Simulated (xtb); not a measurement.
iron atom (Fe), quintet (GFN1-xTB ends here in 3d7 4s1, with the d electrons spread evenly over the five d orbitals; the true ground state is 3d6 4s2).

The xtb input:
```
$ xtb mol.xyz --gfn 1 --chrg 0 --uhf 4 --json

# file mol.xyz
1

Fe     0.00000000     0.00000000     0.00000000
```

What does this run give for the total energy?


```json
{
  "total_energy": "-2.7407 Eh"
}
```
